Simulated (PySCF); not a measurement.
Spectrum to structure. Method: TDDFT wB97X-D/def2-SVPD, vertical, gas phase, core orbitals frozen in the response (PySCF 2.14.0, density-fitted response routines). Geometries: PBE0-D3(BJ)/def2-SVP, one conformer each.

| state | E (eV) | f | main configurations (H = HOMO, L = LUMO) |
| --- | --- | --- | --- |
| S1 | 4.76 | 0.060 | H→L (90%), H-1→L+1 (8%) |
| S2 | 5.82 | 0.110 | H→L+1 (75%), H-1→L (19%) |
| S3 | 5.99 | 0.0002 | H→L+2 (83%) |
| S4 | 6.47 | 0.010 | H→L+3 (76%), H→L+5 (8%) |
| S5 | 6.84 | 0.0002 | H→L+4 (64%), H→L+6 (16%), H→L+7 (9%) |
| S6 | 6.89 | 0.695 | H-1→L (78%), H→L+1 (17%) |

Orbital energies (eV): HOMO-3 -11.23, HOMO-2 -10.64, HOMO-1 -9.19, HOMO -7.67, LUMO 1.37, LUMO+1 2.19, LUMO+2 2.20.

**Question.** Which structure fits?
A. `c1(OC)ccc(O)cc1`
B. `C=C(CCl)OC(=O)CC`
C. `CC1=CC(=O)C=C(C)O1`

**Answer.** A. Its S1 lies at 4.76 eV; the nearest of the others has S1 at 4.27 eV. S1 is HOMO→LUMO (90%), HOMO-1→LUMO+1 (8%). Löwdin shares by element: HOMO oxygen 30%, carbon 30% or more (atoms not listed hold the other 40%); LUMO carbon 72% or more (atoms not listed hold the other 28%). At the same level the other candidates give, for their lowest levels:
- `C=C(CCl)OC(=O)CC`: 5.72 eV (f 0.002); 6.39 eV (f 0.222); 6.91 eV (f 0.004); 6.99 eV (f 0.027); 7.22 eV (f 0.102); T1 4.23 eV; HOMO -9.45, LUMO 1.01 eV
- `Cc1cc(=O)cc(C)o1`: 4.27 eV (f 0.000); 5.67 eV (f 0.001); 5.80 eV (f 0.245); 5.85 eV (f 0.000); 6.29 eV (f 0.195); T1 3.86 eV; HOMO -8.88, LUMO 0.70 eV

Shape of the structure used: `[CH3:1][O:2][c:3]1[cH:4][cH:5][c:6]([OH:7])[cH:8][cH:9]1`: C1–O2–C3–C4 -179°, H–O7–C6–C5 180°.
Triplets come from the Tamm–Dancoff approximation.

Cost: 3 timed runs behind this (TDDFT wB97X-D/def2-SVPD; inputs of 17 to 18 atoms) took 2.5 to 6.8 min of wall time each, on one thread (processor not recorded).
